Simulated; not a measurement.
All-electron atom: Re in [Xe] 4f14 5d5 6s1 6p1 (not the ground configuration). Method: scalar-relativistic Kohn-Sham, PBEsol, spin-unpolarised, spherical densities, finite nucleus; Fermi nuclear charge, rms radius 5.3698 fm; computed with a radial shooting solver on a logarithmic mesh with Libxc functionals.

Radial electron density D(r) = 4 pi r^2 rho(r):

| r (bohr) | D(r) (e/bohr) |
|---|---|
| 0.003848 | 50.68 |
| 0.005299 | 69.56 |
| 0.007239 | 87.73 |
| 0.00997 | 100.5 |
| 0.01373 | 102.0 |
| 0.01891 | 94.45 |
| 0.02583 | 92.13 |
| 0.03557 | 110.0 |
| 0.04899 | 135.4 |
| 0.06746 | 131.3 |
| 0.0929 | 108.0 |
| 0.1269 | 117.8 |
| 0.1748 | 121.9 |
| 0.2407 | 77.31 |
| 0.3315 | 70.41 |
| 0.4528 | 75.86 |
| 0.6236 | 43.09 |
| 0.8588 | 21.56 |
| 1.183 | 13.70 |
| 1.629 | 6.547 |
| 2.225 | 2.775 |
| 3.064 | 1.274 |
| 4.22 | 0.5173 |
| 5.811 | 0.1573 |
| 7.939 | 0.03413 |
| 10.93 | 0.003874 |
| 15.06 | 0.0001628 |

D(r) has 4 maxima, at r = 0.0122, 0.0557, 0.155, 0.408 bohr, and minima at 0.0235, 0.0998, 0.289 bohr, inside which lie 1.90, 11.03, 29.92 electrons.

Time and hardware: the run behind this took 0.16 s on one thread (processor not recorded).
